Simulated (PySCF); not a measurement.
An unknown gives this computed stick spectrum. Computed with TDDFT wB97X-D/def2-SVPD, vertical, gas phase, core orbitals frozen in the response (PySCF 2.14.0, density-fitted response routines). Geometries: GFN2-xTB, one conformer each.

| state | E (eV) | f |
| --- | --- | --- |
| S1 | 5.05 | 0.0042 |
| S2 | 5.53 | 0.060 |
| S3 | 5.61 | 0.0000 |
| S4 | 6.49 | 0.028 |
| S5 | 7.48 | 0.494 |
| S6 | 7.65 | 0.473 |
| S7 | 7.80 | 0.0003 |
| S8 | 8.04 | 0.011 |

Triplets computed (Tamm–Dancoff): 4.37, 4.39, 4.49 eV.

Orbital energies (eV): HOMO-3 -12.94, HOMO-2 -10.52, HOMO-1 -9.67, HOMO -9.51, LUMO 0.61, LUMO+1 1.17, LUMO+2 2.47.

Question: Which candidate is it?
A. `Fc1cccnc1`
B. `Nc1ccc(F)cc1`
C. `Fc1ccncc1`

Answer: A. Its S1 lies at 5.05 eV; the nearest of the others has S1 at 5.30 eV. S1 is HOMO-1→LUMO (98%). Löwdin shares by element: HOMO carbon 73% or more (atoms not listed hold the other 27%); LUMO carbon 53% or more, nitrogen 22% (atoms not listed hold the other 25%). At the same level the other candidates give, for their lowest levels:
- `Fc1ccncc1`: 5.30 eV (f 0.000); 5.32 eV (f 0.004); 5.79 eV (f 0.010); 6.53 eV (f 0.013); 7.37 eV (f 0.507); T1 4.47 eV; HOMO -9.64, LUMO 0.92 eV
- `Nc1ccc(F)cc1`: 4.71 eV (f 0.052); 5.71 eV (f 0.136); 5.93 eV (f 0.012); 6.77 eV (f 0.002); 6.83 eV (f 0.014); T1 3.77 eV; HOMO -7.69, LUMO 1.32 eV

Run times: 3 timed runs behind this (TDDFT wB97X-D/def2-SVPD; inputs of 11 to 14 atoms) took 24 to 45 s of wall time each, on one thread (processor not recorded).
